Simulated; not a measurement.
Species: Kr IV. Configuration: [Ar] 3d8 4s2 4p3 4f2 (not the ground configuration).

Calculated with a radial shooting solver on a logarithmic mesh with Libxc functionals: scalar-relativistic Kohn-Sham, SCAN, spin-unpolarised, spherical densities, finite nucleus; meta-GGA in the generalised Kohn-Sham scheme; Fermi nuclear charge, rms radius 4.1884 fm.

Energy parts (eV):
total: -75598.615
kinetic: 77344.863
electron-nucleus: -179739.402
Hartree: 29336.331
exchange-correlation: -2540.407

Orbitals (lengths in bohr, moments of r in powers of bohr; r(max) is where P^2 peaks; r(90%) holds 90 % of the orbital's charge):
orbital,occ.,eigenvalue (eV),r(max),<r^2>,<r>,r(90%)
1s,2,-14291.50,0.02708,0.002320,0.04150,0.0742
2s,2,-1978.924,0.1540,0.03959,0.1832,0.283
2p,6,-1758.608,0.1235,0.03134,0.1601,0.261
3s,2,-357.3952,0.4620,0.3089,0.5191,0.768
3p,6,-285.8971,0.4573,0.3220,0.5257,0.796
3d,8,-169.1588,0.4013,0.3300,0.5221,0.840
4s,2,-78.7603,1.211,2.012,1.337,1.93
4p,3,-59.9608,1.315,2.449,1.470,2.15
4f,2,-13.4510,2.903,13.17,3.373,5.16

The highest occupied level is 4f at -13.451 eV. The density falls to 0.001 e/bohr^3 at r = 4.76 bohr. Summed over all electrons, <r^2> = 43.18 bohr^2, which gives a Langevin (diamagnetic) susceptibility term of -34.2 x 10^-6 cm^3/mol. The electron density at the nucleus is 5.017e+04 e/bohr^3 (large components only).

Empty levels of this run are not shown, since the potential may be unsettled where no density lies.

Cost: the calculation behind this took 0.12 s of wall time on one thread (processor not recorded).
